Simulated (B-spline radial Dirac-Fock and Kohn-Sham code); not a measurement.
**Binding energies of Am²⁸⁺**

System: americium as Am²⁸⁺, configuration 1s2 2s2 2p6 3s2 3p6 3d10 4s2 4p6 4d10 4f14 5s2 5p5; nuclear rms radius 5.9048 fm (A = 243).

Method: Dirac-Fock (average of configuration) total-energy differences with a finite nucleus, the Breit interaction including its frequency dependence, and self-energy and vacuum-polarisation corrections. Computed with a radial atomic solver. Electron correlation is not included. Energies are counted from the vacuum level. Not every subshell is listed.

All terms are in eV, carry their sign (relaxation lowers the binding energy) and add up to the binding energy; ⟨r⟩ is the mean radius of the orbital in the initial state.

```tsv
subshell	−ε (Koopmans)	relaxation	Breit	QED	binding energy	⟨r⟩ (bohr)
K (1s)	126684.9	-92.70	-537.54	-287.48	125767.1	0.013
L1 (2s)	24772.7	-50.01	-68.05	-48.59	24606.0	0.054
L2 (2p1/2)	23917.6	-55.96	-112.37	-4.57	23744.7	0.043
L3 (2p3/2)	19416.9	-49.34	-58.55	-6.52	19302.5	0.054
M1 (3s)	6965.4	-23.41	-13.92	-11.44	6916.6	0.140
M2 (3p1/2)	6576.9	-25.00	-23.24	-1.42	6527.2	0.131
M3 (3p3/2)	5518.4	-21.53	-11.41	-1.78	5483.7	0.150
M4 (3d3/2)	4911.7	-25.14	-10.29	0.77	4877.1	0.129
M5 (3d5/2)	4702.2	-24.01	-6.90	0.26	4671.6	0.135
N1 (4s)	2391.3	-6.25	-3.55	-3.11	2378.4	0.302
N2 (4p1/2)	2212.4	-6.44	-5.87	-0.32	2199.7	0.300
N4 (4d3/2)	1640.3	-5.41	-2.07	0.23	1633.0	0.329
N5 (4d5/2)	1587.1	-4.99	-1.22	0.10	1581.0	0.340
N6 (4f5/2)	1215.6	-5.86	-0.41	0.22	1209.6	0.322
N7 (4f7/2)	1201.4	-5.62	-0.03	0.17	1195.9	0.327
O1 (5s)	1055.9	-0.72	-1.10	-0.93	1053.1	0.593
O2,3 (5p)	919.5	-0.61	-1.09	-0.11	917.7	0.660
```

For the deepest level, K (1s), the Breit terms make up -0.427 % of the binding energy, QED -0.229 % and orbital relaxation -0.074 %.

Spin-orbit splittings: 2p 4442.2 eV, 3p 1043.5 eV, 3d 205.5 eV, 4d 52.01 eV, 4f 13.69 eV.

Going to the tabulated ground configuration of the next ion removes an electron from O2,3 (5p), computed at 917.7 eV. NIST lists 900 ± 50 eV as the ionisation energy of this species (theoretical), -17.67 eV from the computed value, within the stated uncertainty.
